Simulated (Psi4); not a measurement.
**Nuclear repulsion and electron count by hand**

System: Cl$_{2}$Se, singlet, geometry from GFN2-xTB. Level: BLYP/STO-3G run with Psi4. Sums are taken with unrounded values, so a last digit can differ.

Coordinates (Å):

```
atom         x         y         z
----  --------  --------  --------
Se1    0.00136   0.00125   0.68646
Cl2    1.04133   1.25946  -0.69083
Cl3   -1.04406  -1.26196  -0.68210
```

Q: Work out the nuclear repulsion energy and the numbers of alpha and beta electrons.

A: In atomic units each pair adds Z_i Z_j / r_ij, with r in bohr (1 bohr = 0.529177 Å).
| pair | r (Å) | r (bohr) | Z_i Z_j | term (Eh) |
|---|---|---|---|---|
| Se1-Cl2 | 2.1358 | 4.0360 | 578 | 143.2095 |
| Se1-Cl3 | 2.1358 | 4.0360 | 578 | 143.2095 |
| Cl2-Cl3 | 3.2721 | 6.1833 | 289 | 46.7386 |
The sum is 333.1576 Eh; Psi4 gives 333.1576 Eh. The atomic numbers add up to 68, so at charge +0 there are 68 electrons; multiplicity 1 means 0 unpaired, so 34 alpha and 34 beta.
